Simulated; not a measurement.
Reactions of `FB(S)O[SiH3]`.

Computed with an electronic-structure code on PBE0-D4/def2-TZVP structures; ΔE is electronic, products minus reactants. CCSD(T)/CBS is the MP2 limit (def2-TZVPP, def2-QZVPP) plus CCSD(T) − MP2 in def2-TZVPP, frozen cores. This one scheme is used for every species. Elements past krypton have def2 core potentials. For Ge, In outer-core shells are correlated without core-valence functions, which leaves a few kJ/mol of doubt a bond. Scalar relativity is left out up to krypton. One conformer a species, not always the lowest.

```
                                                                   reaction  CCSD(T)/CBS(def2) (eV)
   `FB(S)O[SiH3]` + `[CH3][InH][CH2]O` → `OCB(F)O[SiH3]` + `[CH3][InH][SH]`                   -0.99
                                `FB(S)O[SiH3]` + CH₄ → `CB(F)O[SiH3]` + H₂S                    0.56
  `FB(S)O[SiH3]` + `CB([SiH3])[SiH3]` → `[SiH3]B([SiH3])[SiH3]` + `COB(F)S`                       ?
            `FB(S)O[SiH3]` + `CB(C)[SiH3]` → `CB([SiH3])[SiH3]` + `COB(F)S`                    2.11
                                 `FB(S)O[SiH3]` + HCl → `FB(S)Cl` + silanol                    0.53
                              `FB(S)O[SiH3]` + ethane → `CCB(F)S` + silanol                       ?
`FB(S)O[SiH3]` + `CC(C)[O][GeH2][F]` → `CC(C)OB(F)S` + `[F][GeH2][O][SiH3]`                   -0.13
                  `FB(S)O[SiH3]` + `CO[SiH3]` → `COB(F)O[SiH3]` + `[SiH3]S`                   -0.41
```

(1) Fill in the missing values. (Estimate.)

Largest T1 diagnostic: 0.015, for `[SiH3]B([SiH3])[SiH3]`.

Results:

(1) The program gave: `FB(S)O[SiH3]` + `CB([SiH3])[SiH3]` → `[SiH3]B([SiH3])[SiH3]` + `COB(F)S`: +1.97 eV; `FB(S)O[SiH3]` + ethane → `CCB(F)S` + silanol: +1.31 eV.

Wall times of runs on species here (2 to 15 atoms): PBE0-D4/def2-TZVPP single point (22 runs), 0.2 to 14 s each on 2 to 4 threads, plus one NVIDIA H100 GPU for 2 of the runs; PBE0-D4/def2-TZVP vibrational analysis (18 runs), 1.5 s to 3.4 min each on 2 to 4 threads, plus one NVIDIA H100 GPU for 2 of the runs. They ran on various AMD EPYC and Arm Neoverse processors (where recorded). Some hosts and some GPUs were shared, so the times are rough. The program was a development build.
